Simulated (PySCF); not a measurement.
Compounds:

A. `P[SiH2]/N=C/c1ccccn1`
B. SMILES N#C/C([SiH3])=C(\[SiH2]F)C(F)F
C. `O=C=C(F)F`

Spectrum 1. ¹³C{¹H} NMR (computed): δ 313.6 (C), 212.7 (C).

Spectrum 2. ¹³C{¹H} NMR (computed): δ 175.3 (C), 140.7 (C), 123.3 (C), 117.7 (CH).

Spectrum 3. ¹³C{¹H} NMR (computed): δ 182.2 (CH), 159.9 (C), 155.1 (CH), 142.2 (CH), 131.1 (CH), 128.4 (CH).

- shielding tensors at PBE0/pcSseg-1 (GIAO)
- GFN2-xTB geometry
- code: PySCF 2.14.0 with density-fitted response routines
- a single conformation, one averaged value for each set of equivalent atoms, non-relativistic, isolated molecule

Chemical shifts δ = σref − σ; ¹³C (186.93 ppm) vs TMS, all at this level. Splittings of carbon signals by F and P are missing where no couplings were computed. Shifts are as computed. Against solution values, carbons near 30 ppm lie about +3 ppm off and those near 130 ppm about +5 ppm. Of 1309 compounds with measured shifts, 239 miss one by over three times the rms of a fit or turn the order of signals round; such compounds aren't used in these exercises.

Match each spectrum to its structure.

## Answers

1–C, 2–B, 3–A.

- Spectrum 1 (C): 2 ¹³C signals; δC 313.6 is a central carbon of a ketene; δC 212.7 is a terminal carbon of a ketene.
- Spectrum 2 (B): 4 ¹³C signals; δC 140.7 is a fully substituted alkene carbon; δC 123.3 is a nitrile carbon.
- Spectrum 3 (A): 6 ¹³C signals; δC 155.1 is an aromatic CH next to a ring nitrogen; δC 131.1 is an aromatic CH.

Timing: 3 timed runs behind this (PBE0/pcSseg-1 NMR shielding; inputs of 5 to 19 atoms) took 3.2 to 87 s of wall time each, on one thread of various Arm Neoverse processors. The hosts were shared with other jobs.
